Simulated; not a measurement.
Results at the PBE0-D4/def2-TZVP geometry: HOMO–LUMO gap (B3LYP/def2-TZVPP) 4.43 eV; size of the dipole moment (PBE/def2-TZVPP) 1.44 D; size of the dipole moment (ωB97M-V/def2-TZVPP) 1.51 D.

Each molecule was computed in one conformer, which needn't be the lowest.

(1) Which molecule gave them?
A. `[OH][Y]([Cl])[Cl]`
B. `[CH3][Y]([NH2])[NH2]`
C. `[NH2][Y]([NH2])[OH]`
D. `[CH3][Y]([F])[F]`

Results:

(1) B. The others give `[OH][Y]([Cl])[Cl]`: 5.71, 3.06, 3.09; `[NH2][Y]([NH2])[OH]`: 4.66, 0.09, 0.19; `[CH3][Y]([F])[F]`: 4.19, 2.78, 2.97.

B3LYP here is the variant with VWN-RPA as its local correlation; programs differ in this.

Wall times of runs on species here: PBE0-D4/def2-TZVP vibrational analysis (4 runs), 35 s to 1.9 min each. They ran on 4 threads of Arm Neoverse V1 (where recorded). Some shared hosts; development build.
